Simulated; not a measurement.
Reactions of CH7FSSi2 (`FC([SiH3])[SiH2]S`).

Calculated with an electronic-structure code (gas phase, PBE0-D4/def2-TZVP geometries, no zero-point term in ΔE). CCSD(T)/CBS is the MP2 limit (def2-TZVPP, def2-QZVPP) plus CCSD(T) − MP2 in def2-TZVPP, frozen cores. This one scheme is used for every species, atoms too. DFT in def2-TZVPP. B3LYP here is the variant with VWN-RPA as its local correlation; programs differ in this. Open shells (•) are unrestricted, without spin–orbit coupling. Spin–orbit coupling would lower the free atoms: a little for C, F, S, Si. Elements past krypton have def2 core potentials. For Se, Te outer-core shells are correlated without core-valence functions, so the limit isn't a true one: a few kJ/mol of doubt a bond, and 10 to 20 or more in all where bonds break to atoms. Scalar relativity is left out up to krypton. One conformer a species, not always the lowest.

```json
{"reaction": "`FC([SiH3])[SiH2]S` + H₂Se → `S[SiH2][SeH]` + `FC[SiH3]`", "CCSD/CBS(def2) (eV)": "-0.75", "B3LYP-D4 (eV)": "-0.70", "B2PLYP (eV)": "-0.74", "PBE-D4 (eV)": "-0.71", "CCSD(T)/CBS(def2) (eV)": "-0.74"}
{"reaction": "`FC([SiH3])[SiH2]S` → `[CH]F` + `[SiH3][SiH2]S`", "CCSD/CBS(def2) (eV)": "3.79", "B3LYP-D4 (eV)": "3.83", "B2PLYP (eV)": "3.81", "PBE-D4 (eV)": "3.92", "CCSD(T)/CBS(def2) (eV)": "3.82"}
{"reaction": "`FC([SiH3])[SiH2]S` + `NN[SiH3]` → `NN([SiH3])[SiH3]` + `FC[SiH2]S`", "CCSD/CBS(def2) (eV)": "-0.70", "B3LYP-D4 (eV)": "-0.67", "B2PLYP (eV)": "-0.70", "PBE-D4 (eV)": "-0.57", "CCSD(T)/CBS(def2) (eV)": "-0.69"}
{"reaction": "`FC([SiH3])[SiH2]S` → `CS[SiH](F)[SiH3]`", "CCSD/CBS(def2) (eV)": "-2.16", "B3LYP-D4 (eV)": "-2.09", "B2PLYP (eV)": "-2.13", "PBE-D4 (eV)": "-2.10", "CCSD(T)/CBS(def2) (eV)": "-2.16"}
{"reaction": "`FC([SiH3])[SiH2]S` + `[NH2][Al]([OH])[F]` → `[NH2][Al]([F])[O][SiH3]` + `FC[SiH2]S`", "CCSD/CBS(def2) (eV)": "-1.33", "B3LYP-D4 (eV)": "-1.30", "B2PLYP (eV)": "-1.36", "PBE-D4 (eV)": "-1.10", "CCSD(T)/CBS(def2) (eV)": "-1.28"}
{"reaction": "`FC([SiH3])[SiH2]S` → C• + F• + 7 H• + S• + 2 Si•", "CCSD/CBS(def2) (eV)": "39.38", "B3LYP-D4 (eV)": "39.75", "B2PLYP (eV)": "39.20", "PBE-D4 (eV)": "40.04", "CCSD(T)/CBS(def2) (eV)": "39.89"}
{"reaction": "`FC([SiH3])[SiH2]S` → `C[Si](F)([SiH3])S`", "CCSD/CBS(def2) (eV)": "-2.84", "B3LYP-D4 (eV)": "-2.76", "B2PLYP (eV)": "-2.79", "PBE-D4 (eV)": "-2.76", "CCSD(T)/CBS(def2) (eV)": "-2.83"}
{"reaction": "`FC([SiH3])[SiH2]S` + NH₃ → `NC(F)[SiH3]` + `[SiH3]S`", "CCSD/CBS(def2) (eV)": "0.30", "B3LYP-D4 (eV)": "0.26", "B2PLYP (eV)": "0.22", "PBE-D4 (eV)": "0.26", "CCSD(T)/CBS(def2) (eV)": "0.32"}
{"reaction": "`FC([SiH3])[SiH2]S` + H₂Te → `FC([SiH3])[TeH]` + `[SiH3]S`", "CCSD/CBS(def2) (eV)": "0.25", "B3LYP-D4 (eV)": "0.28", "B2PLYP (eV)": "0.26", "PBE-D4 (eV)": "0.25", "CCSD(T)/CBS(def2) (eV)": "0.23"}
{"reaction": "`FC([SiH3])[SiH2]S` + `OBOCF` → `FCOB[SiH2]S` + `OC(F)[SiH3]`", "CCSD/CBS(def2) (eV)": "2.18", "B3LYP-D4 (eV)": "2.15", "B2PLYP (eV)": "2.16", "PBE-D4 (eV)": "2.03", "CCSD(T)/CBS(def2) (eV)": "2.17"}
```

Largest T1 diagnostic: 0.018, for `[CH]F`.

Wall-clock times of runs on species here (3 to 12 atoms): PBE-D4/def2-TZVPP single point (21 runs), 0.3 to 3.8 s each on 2 to 4 threads, plus one NVIDIA H100 GPU for one of the runs; PBE0-D4/def2-TZVPP single point (21 runs), 0.25 to 8 s each on 2 to 4 threads, plus one NVIDIA H100 GPU for one of the runs; CCSD(T)/def2-QZVPP single point (4 runs), 3 to 10 s each on 2 threads; MP2/def2-QZVPP single point (17 runs), 3.8 to 42 s each on 2 to 4 threads, plus one NVIDIA H100 GPU for one of the runs; CCSD(T)/def2-TZVPP single point (21 runs), 0.75 s to 3.6 min each on 2 to 4 threads, plus one NVIDIA H100 GPU for one of the runs; PBE0-D4/def2-TZVP vibrational analysis (17 runs), 1.5 s to 2.8 min each on 2 to 4 threads. They ran on various AMD EPYC, Arm Neoverse and Intel Xeon processors (where recorded). Some hosts and some GPUs were shared, and the program was a development build.
